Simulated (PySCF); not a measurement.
Planning a shielding job on `CC(C)[C@H](F)[CH2][GeH3]`.

Method: GIAO PBE0/pcSseg-1 NMR shielding, non-relativistic, gas phase (PySCF 2.14.0, density-fitted response routines). Geometry: GFN2-xTB. Work: shieldings, charges and field gradients, density and orbital grids written, density fitting. The input is one job of a driver script: a line of settings, then coordinates in Å.

Command:
```bash
OMP_NUM_THREADS=1 python probes_run.py task.json out
```

Input:
```
{"job": {"kind": "nmr", "xc": "PBE0", "basis": "pcSseg-1"}, "charge": 0, "multiplicity": 1}
C     -2.088805     1.143525    -0.452193
C     -1.179549    -0.065029    -0.235029
C     -1.672910    -0.899400     0.944398
C      0.262982     0.387980    -0.003247
F      0.673722     1.153966    -1.100058
C      1.273971    -0.733867     0.145823
Ge     3.057204    -0.054874    -0.377068
H     -2.120174     1.760525     0.443672
H     -3.099863     0.816095    -0.682251
H     -1.724523     1.749887    -1.277508
H     -1.191057    -0.680241    -1.141969
H     -1.608053    -0.325761     1.867026
H     -2.711520    -1.180398     0.788348
H     -1.087516    -1.807909     1.059241
H      0.318277     1.075092     0.850269
H      1.004559    -1.567383    -0.505157
H      1.275764    -1.102214     1.170138
H      3.154043     0.166984    -1.844315
H      4.104806    -1.052171     0.016678
H      3.353493     1.225872     0.330166
```

Hardware: an Arm Neoverse V1 with one thread (shared host). PySCF's memory limit was set to 1040 MB.

How large is the basis?

208 functions for 84 electrons, with 1150 fitting functions; the fitted three-index integrals, 1150 × 208 × 209/2 numbers of 8 bytes, come to 190 MiB.

What wall time should be expected on this hardware?

About 59 s. The SCF took 11 cycles.

Estimate the peak memory.

About 1.0 GiB. Peak memory is the resident size of the whole Python process, interpreter and libraries included.

At this speed, how long would 500 such jobs take on 64 cores, one job a core?

500/64 gives 8 rounds of 59 s, about 7.9 min of wall time and 8.2 core-hours, if the jobs don't slow each other.

The SCF part of the output:
```
coarse grid: 70752 points
cycle   1  E = -2374.2457109537  dE = -1.750e-01  |g| = 9.899e-01  |ddm| = 3.821e+00
cycle   2  E = -2374.2055679651  dE =  4.014e-02  |g| = 1.072e+00  |ddm| = 1.133e+00
cycle   3  E = -2374.3415127519  dE = -1.359e-01  |g| = 1.227e-01  |ddm| = 7.021e-01
cycle   4  E = -2374.3432506226  dE = -1.738e-03  |g| = 5.595e-02  |ddm| = 9.748e-02
cycle   5  E = -2374.3436941606  dE = -4.435e-04  |g| = 6.167e-03  |ddm| = 4.197e-02
cycle   6  E = -2374.3437020617  dE = -7.901e-06  |g| = 2.046e-03  |ddm| = 7.889e-03
final grid: 150520 points
cycle   7  E = -2374.3436843222  dE =  3.737e-07  |g| = 2.504e-03  |ddm| = 5.131e-03
cycle   8  E = -2374.3436832865  dE =  1.036e-06  |g| = 3.262e-03  |ddm| = 4.950e-03
cycle   9  E = -2374.3436858564  dE = -2.570e-06  |g| = 2.832e-04  |ddm| = 2.851e-03
cycle  10  E = -2374.3436858687  dE = -1.229e-08  |g| = 2.701e-05  |ddm| = 1.776e-04
cycle  11  E = -2374.3436858688  dE = -1.132e-10  |g| = 6.467e-06  |ddm| = 2.782e-05
converged SCF energy = -2374.3436858688
```

On the final grid dE counts from the start density on that grid.

The host was shared with other jobs, so the times are rough.
